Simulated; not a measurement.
Results of a calculation; reference values are marked as such.
Species: Dy23+. Configuration: [Kr] 4d7.

Level of theory: scalar-relativistic Kohn-Sham, LDA (Slater exchange, Perdew-Wang correlation), spin-polarised, spherical densities, point nucleus; open shells are filled with parallel spins first (spin-orbit coupling, left out, can overturn this in heavy ions) (a radial shooting solver on a logarithmic mesh with Libxc functionals).

Energy parts (eV):
total: -324512.30
kinetic: 350570.28
electron-nucleus: -763531.15
Hartree: 94660.87
exchange-correlation: -6212.29

Orbitals (lengths in bohr, moments of r in powers of bohr; <r^-3> diverges for s and p1/2):
orbital	occ.	eigenvalue (eV)	<r^-3>	<r>
1s up	1	-54307.36	-	0.02113
1s down	1	-54307.26	-	0.02113
2s up	1	-9627.073	-	0.08983
2s down	1	-9624.789	-	0.08983
2p up	3	-8623.272	12790	0.07949
2p down	3	-8621.383	12800	0.07948
3s up	1	-2679.291	-	0.2340
3s down	1	-2677.751	-	0.2339
3p up	3	-2371.150	2744	0.2326
3p down	3	-2369.521	2745	0.2325
3d up	5	-1976.421	367.6	0.2110
3d down	5	-1974.335	367.5	0.2110
4s up	1	-1028.303	-	0.5004
4s down	1	-1022.878	-	0.5006
4p up	3	-919.5819	738.7	0.5191
4p down	3	-914.2356	737.3	0.5195
4d up	5	-773.3330	91.83	0.5323
4d down	2	-768.0460	91.65	0.5329

The highest occupied level is 4d down at -768.05 eV. Spin moment in Bohr magnetons: 3.

The calculation behind this took 0.2 s of wall time on one thread (processor not recorded).
